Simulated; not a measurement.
Values are calculated unless marked as measured or tabulated.
Species: Fe4+. Configuration: [Ar] 3d4. Code: a radial shooting solver on a logarithmic mesh with Libxc functionals. Model: scalar-relativistic Kohn-Sham, r2SCAN, spin-unpolarised, spherical densities, finite nucleus; meta-GGA in the generalised Kohn-Sham scheme; Fermi nuclear charge, rms radius 3.7377 fm.

Radial electron density D(r) = 4 pi r^2 rho(r):

r (bohr)  D(r) (e/bohr)
0.0035            1.683
0.003946          2.081
0.004413          2.531
0.004976          3.111
0.00561           3.810
0.006326          4.647
0.007132          5.640
0.007978          6.726
0.008995          8.076
0.01014           9.631
0.01143           11.40
0.01279           13.24
0.01442           15.41
0.01626           17.73
0.01833           20.17
0.02067           22.64
0.02312           24.89
0.02607           27.11
0.02939           29.00
0.03314           30.42
0.03706           31.20
0.04179           31.39
0.04712           30.89
0.05312           29.77
0.0599            28.24
0.067             26.70
0.07554           25.28
0.08517           24.50
0.09603           24.64
0.1074            25.75
0.1211            27.85
0.1365            30.51
0.154             33.07
0.1736            34.75
0.1942            34.92
0.2189            33.25
0.2468            29.74
0.2783            24.98
0.3113            20.28
0.3509            16.01
0.3957            13.34
0.4461            12.57
0.503             13.36
0.5626            14.75
0.6344            15.95
0.7153            16.10
0.8064            14.91
0.902             12.78
1.017             9.916
1.147             7.010
1.293             4.517
1.458             2.654
1.63              1.488
1.838            0.7332
2.073            0.3299
2.337            0.1347
2.614           0.05285
2.947           0.01710
3.323          0.004736

D(r) has 3 maxima, at r = 0.0408, 0.187, 0.682 bohr, and minima at 0.0886, 0.443 bohr, inside which lie 2.11, 10.63 electrons.

The calculation behind this took 0.06 s of wall time on one thread (processor not recorded).
